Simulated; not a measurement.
Reactions of CH₈FNSi₂ (`N[SiH](F)C[SiH3]`).

Calculated with an electronic-structure code (gas phase, PBE0-D4/def2-TZVP geometries, no zero-point term in ΔE). CCSD(T)/CBS is the MP2 limit (def2-TZVPP, def2-QZVPP) plus CCSD(T) − MP2 in def2-TZVPP, frozen cores. This one scheme is used for every species. For Se outer-core shells are correlated without core-valence functions, which leaves a few kJ/mol of doubt a bond. Scalar relativity is left out up to krypton. One conformer a species, not always the lowest.

Question: Order these by ΔE at CCSD(T)/CBS, lowest first. (An estimate is asked.)
A. `N[SiH](F)C[SiH3]` + `BC(F)OC#C` → `B[C@@H](F)[Si@@H](N)F` + `C#COC[SiH3]`
B. `N[SiH](F)C[SiH3]` → `F[SiH2]NC[SiH3]`
C. `N[SiH](F)C[SiH3]` + H₂O → `N[SiH](F)CO` + SiH₄
D. `N[SiH](F)C[SiH3]` → `C[SiH3]` + `N[Si]F`
E. `N[SiH](F)C[SiH3]` → `NC[SiH3]` + `F[SiH]`
F. `N[SiH](F)C[SiH3]` → `C[SiH2]N[SiH2]F`
G. `N[SiH](F)C[SiH3]` → `FC[SiH3]` + `N[SiH]`
H. `N[SiH](F)C[SiH3]` + `[AlH2][SeH]` → `N[SiH](F)[SeH]` + `[AlH2][CH2][SiH3]`

Answer: F (-45.5 kJ/mol), A (+42.9 kJ/mol), H (+69.9 kJ/mol), B (+114.8 kJ/mol), C (+123.5 kJ/mol), D (+148.2 kJ/mol), E (+387.6 kJ/mol), G (+445.5 kJ/mol).

Largest T1 diagnostic: 0.015, for `N[SiH]`.

Wall times of runs on species here (3 to 13 atoms): PBE0-D4/def2-TZVPP single point (18 runs), 0.2 to 7 s each; PBE0-D4/def2-TZVP vibrational analysis (14 runs), 0.8 s to 3.5 min each. They ran on 2 to 4 threads of various AMD EPYC, Arm Neoverse and Intel Xeon processors (where recorded). Some hosts were shared, and the program was a development build.
